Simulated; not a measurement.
Relaxed structures of C$_{2}$H$_{2}$SSi, closed shell (PBE0-D4/def2-TZVP; forces vanish, vibrations not checked; lower isomers may exist, and structures with a doubtful reference or unclear bonds are left out; Å). Program: an electronic-structure code. Basis: def2-TZVPP. Cores are frozen in the correlated methods.

**Question.** Rank them by CCSD(T) energy, lowest first, and give each one's height above the lowest. Links in brackets join atoms within 1.22 times the sum of their covalent radii (1.1 for two metals). (To be estimated.)
A.
C₂H₂SSi (S=[si]1cc1)
```
6
angstrom
C -0.2285 0.9770 -0.6510
Si -1.1147 -0.5450 -0.5002
C 0.3322 0.1277 0.2604
S -2.4983 -1.8465 -0.8619
H 0.0439 1.9711 -0.9898
H 1.2056 0.2113 0.8986
```
B.
C₂H₂SSi ([SiH][C]1[CH][S]1)
```
6
angstrom
C 0.0084 0.1779 -0.0608
Si -0.1850 1.7755 -0.8735
C 0.5533 -0.6200 0.8258
S -0.4989 -1.7669 0.1348
H -1.2576 1.3286 -1.8498
H 1.2882 -0.6375 1.6198
```
C.
C₂H₂SSi (C#C[SiH]=S)
```
6
angstrom
C 0.2825 -0.0414 0.1234
Si -1.1942 -1.0538 -0.0707
C 1.2718 0.6395 0.2485
S -1.8733 -2.3126 1.2353
H -1.7948 -0.7579 -1.3899
H 2.1470 1.2384 0.3651
```

**Answer.** The calculation gives: C (0.0 kJ/mol), A (5.9 kJ/mol), B (255.5 kJ/mol). Heights count from the lowest.

The T1 diagnostic stays at or below 0.025. The restricted Hartree–Fock reference is unstable towards an unrestricted one at one or more of these structures.

For scale, one of the runs: CCSD(T)/def2-TZVPP, 174 basis functions, launched by `dft run in.yaml --threads 2 --pin off --events-out ev --progress --plain --max-ram 4352MiB`. The run took 27 s on 2 CPU threads of an Arm Neoverse V2 (shared host), with 1.4 GiB of host memory at its peak.
